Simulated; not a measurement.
Reactions of `CC(Cl)BS`.

Calculated with an electronic-structure code (gas phase, PBE0-D4/def2-TZVP geometries, no zero-point term in ΔE). CBS: MP2 limit from def2 TZ/QZ plus the TZ coupled-cluster correction, frozen cores. This one scheme is used for every species. DFT in def2-TZVPP. B3LYP here is the variant with VWN-RPA as its local correlation; programs differ in this. For Br, Ge outer-core shells are correlated without core-valence functions, which leaves a few kJ/mol of doubt a bond. Scalar relativity is left out up to krypton. One conformer a species, not always the lowest.

| reaction | B3LYP-D4 (kcal/mol) | ωB97X-V (kcal/mol) |
| --- | --- | --- |
| `CC(Cl)BS` + `[CH3][Al]([Cl])[Cl]` → `[CH3][Al]([Cl])[BH]S` + `CC(Cl)Cl` | 59.1 | 58.6 |
| `CC(Cl)BS` + `[NH2][Al]([SH])[Cl]` → `CC(Cl)BN` + `[SH][Al]([SH])[Cl]` | -16.7 | -16.8 |
| `CC(Cl)BS` + HBr → `CC(Cl)Br` + `BS` | 13.5 | 13.2 |
| `CC(Cl)BS` + `O[SiH3]` → `[SiH3]OBS` + `CCCl` | -29.8 | -29.1 |
| `CC(Cl)BS` + `[SiH3][NH][GeH3]` → `[SiH3]NBS` + `C[CH](Cl)[GeH3]` | -19.9 | -19.7 |

Give the CCSD(T)/CBS values in the same order. (An estimate is asked.)

Computed: 59.1, -16.3, 13.4, -28.2, -20.2 kcal/mol.

Largest T1 diagnostic: 0.015, for `BS`.

Wall times of runs on species here (2 to 12 atoms): PBE0-D4/def2-TZVPP single point (16 runs), 0.5 to 6.5 s each; PBE0-D4/def2-TZVP vibrational analysis (14 runs), 3.5 s to 4.2 min each. They ran on 2 to 4 threads of various AMD EPYC, Arm Neoverse and Intel Xeon processors (where recorded). Some hosts were shared, and the program was a development build.
